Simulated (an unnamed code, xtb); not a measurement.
## C2H6AlI: which of two isomers lies lower

Structure I is `C[CH2][AlH][I]`, a singlet and structure II is `[CH3][Al]([CH3])[I]`, a singlet. Both are isolated molecules in the gas phase, relaxed with BLYP-D3(BJ)/def2-SVP, each in the lowest conformer that the search found.

Quicker runs give these differences E(II) − E(I): GFN2-xTB +23.9 kJ/mol; HF/STO-3G −67.2 kJ/mol (at GFN2-xTB geometries); r2SCAN-D4/def2-SVP −66.7 kJ/mol (at GFN2-xTB geometries).

Estimate which is lower in electronic energy at CCSD(T)/def2-SVP + ΔMP2/def2-TZVPP, and by roughly how much.

The CCSD(T)/def2-SVP + ΔMP2/def2-TZVPP calculation puts structure II lower, by 61.0 kJ/mol.

Level by level:

```csv
level,geometry,E(II) − E(I) (kJ/mol),departure from the last row (kJ/mol),"job, with rough time for the two"
GFN2-xTB,GFN2-xTB,+23.9,+84.9,optimisation
HF/STO-3G,GFN2-xTB,−67.2,−6.2,"single point, 0.8 s"
r2SCAN-D4/def2-SVP,GFN2-xTB,−66.7,−5.6,"single point, 4.4 s"
BLYP-D3(BJ)/def2-SVP,BLYP-D3(BJ)/def2-SVP,−52.9,+8.2,"optimisation, 39 s"
HF/def2-SVP,BLYP-D3(BJ)/def2-SVP,−51.5,+9.5,part of the CCSD(T) run
MP2/def2-SVP,BLYP-D3(BJ)/def2-SVP,−52.6,+8.4,part of the CCSD(T) run
CCSD(T)/def2-SVP,BLYP-D3(BJ)/def2-SVP,−48.5,+12.5,single point
CCSD(T)/def2-SVP + ΔMP2/def2-TZVPP,BLYP-D3(BJ)/def2-SVP,−61.0,,"single point, 32 s"
```

As drawn, II has 1 C–Al, 1 C–H in place of 1 C–C, 1 Al–H.

GFN2-xTB puts the two in the other order. The largest departure from CCSD(T)/def2-SVP + ΔMP2/def2-TZVPP is that of GFN2-xTB, 84.9 kJ/mol. A small imaginary or near-zero mode remains, so no thermal terms are given. The last row adds to CCSD(T) the change of the MP2 difference between the two basis sets, here −12.5 kJ/mol.

The correlated steps freeze 11 core orbitals; the filled d shell of I is correlated, in a basis made for valence electrons. Atoms past krypton carry core potentials in the def2 sets, other sets are all-electron and non-relativistic, and no spin–orbit term is included. Codes used: unnamed code, xtb 6.7.1; the last row on 2 threads of Arm Neoverse V1 on a shared host.
